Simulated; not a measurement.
Values are calculated unless marked as measured or tabulated.
Q: Numerical settings for neutral nobelium, [Rn] 5f14 7s2. Level of theory: scalar-relativistic Kohn-Sham, PBE, spin-polarised, spherical densities, finite nucleus; Fermi nuclear charge, rms radius 5.9 fm (estimated from 0.836 A^(1/3) + 0.57 fm) (a radial shooting solver on a logarithmic mesh with Libxc functionals). The defaults (mesh step 0.008 in ln r, mesh end at 40 bohr or more with all orbitals vanishing there, Anderson mixing 0.5 over 9 steps, residual threshold near 1e-9 with the energy settled to 1e-9 hartree or 1e-11 of itself, here a cap of 68 iterations) give E = -36541.654 hartree and 7s at -4.115 eV in 16 iterations. Run on one thread of a shared host, so times are rough (Intel(R) Xeon(R) Platinum 8559C): 0.38 s of CPU time, 0.38 s wall, 16 iterations on 2440 mesh points. One setting is changed at a time: mesh step in ln r 0.12; mesh step in ln r 0.2; mesh step in ln r 0.005; mesh end (bohr) 1; mesh end (bohr) 5; residual threshold 0.01; residual threshold 0.001; mixing 0.01; linear mixing, mixing 0.05; linear mixing, mixing 0.8; mixing history 20; iteration cap 5. Which runs fail to converge, and which converge to a wrong energy?

A: Not converged within the cap: mesh step in ln r 0.12; mesh step in ln r 0.2; mixing 0.01; linear mixing, mixing 0.05; linear mixing, mixing 0.8; iteration cap 5. Settled on a wrong energy, with an occupied level pushed above zero by the early mesh end: mesh end (bohr) 1 (+471 hartree); mesh end (bohr) 5 (+0.22 hartree). Apart from these: no run marked as converged misses the energy by more than 1 mhartree.
